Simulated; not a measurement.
The silver ion Ag3+, configuration [Ar] 3d10 4s2 4p5 4d8 4f1 (not the ground configuration). All-electron calculation, scalar-relativistic Kohn-Sham, LDA (Slater exchange, Perdew-Wang correlation), spin-polarised, spherical densities, point nucleus; open shells are filled with parallel spins first (spin-orbit coupling, left out, can overturn this in heavy ions). Program: a radial shooting solver on a logarithmic mesh with Libxc functionals.

Unscreened Slater integrals over Kohn-Sham orbitals (hartree). They are taken over the spin-up orbitals.

F0(4f,4f): 0.26656
F2(4f,4f): 0.12799
F4(4f,4f): 0.081001
F6(4f,4f): 0.058549
F0(4f,4d): 0.35520
F2(4f,4d): 0.10038
F4(4f,4d): 0.051929
G1(4f,4d): 0.090856
G3(4f,4d): 0.052698
G5(4f,4d): 0.036152
F0(4f,4p): 0.36190
F2(4f,4p): 0.083300
G2(4f,4p): 0.046038
G4(4f,4p): 0.030218
F0(4f,4s): 0.36383
G3(4f,4s): 0.031199
F0(4d,4d): 0.75690
F2(4d,4d): 0.38235
F4(4d,4d): 0.25226
F0(4d,4p): 0.82827
F2(4d,4p): 0.41577
G1(4d,4p): 0.52628
G3(4d,4p): 0.32382
F0(4d,4s): 0.85336
G2(4d,4s): 0.39288
F0(4p,4p): 0.92450
F2(4p,4p): 0.48540
F0(4p,4s): 0.96001
G1(4p,4s): 0.65238
F0(4s,4s): 1.0006

Derived for the open shells (J is the average intra-shell exchange parameter used in DFT+U). 4p: J = F2/5 = 0.09708 hartree. 4d: Racah B = F2/49 - 5 F4/441 = 0.004943 hartree, C = 35 F4/441 = 0.02002 hartree, C/B = 4.05, F4/F2 = 0.660, J = (F2 + F4)/14 = 0.04533 hartree. 4f: F4/F2 = 0.633, F6/F2 = 0.457, J = (286 F2 + 195 F4 + 250 F6)/6435 = 0.01042 hartree.

Time and hardware: the run behind this took 0.33 s on one thread (processor not recorded).
